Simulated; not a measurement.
The numbers below are computed, except where a source is named.
All-electron atom: the potassium ion K4+ in [Ne] 3s2 3p1 3d2 (not the ground configuration).

Code: a radial shooting solver on a logarithmic mesh with Libxc functionals. Model: non-relativistic Kohn-Sham, PBE, spin-unpolarised, spherical densities, point nucleus.

Energy parts (hartree):
| part | energy |
|---|---|
| total | -592.40005 |
| kinetic | 591.87019 |
| electron-nucleus | -1371.57250 |
| Hartree | 218.46965 |
| exchange-correlation | -31.16740 |

Orbitals (lengths in bohr, moments of r in powers of bohr; <r^-3> diverges for s and p1/2; r(max) is where P^2 peaks; r(90%) holds 90 % of the orbital's charge):
| orbital | occ. | eigenvalue (hartree) | r(90%) | <r> | r(max) | <r^-3> |
|---|---|---|---|---|---|---|
| 1s | 2 | -131.5153 | 0.145 | 0.08152 | 0.05351 | - |
| 2s | 2 | -15.33361 | 0.605 | 0.3884 | 0.3194 | - |
| 2p | 6 | -12.76890 | 0.576 | 0.3490 | 0.2623 | 154.1 |
| 3s | 2 | -3.32797 | 1.73 | 1.170 | 1.038 | - |
| 3p | 1 | -2.67768 | 1.86 | 1.235 | 1.076 | 19.31 |
| 3d | 2 | -1.70736 | 2.17 | 1.371 | 1.102 | 1.624 |

The highest occupied level is 3d at -46.460 eV. Summed over all electrons, <r^2> = 10.65 bohr^2, which gives a Langevin (diamagnetic) susceptibility term of -8.44 x 10^-6 cm^3/mol.

Run time: the calculation behind this needed 0.06 s of wall time on one thread (processor not recorded).
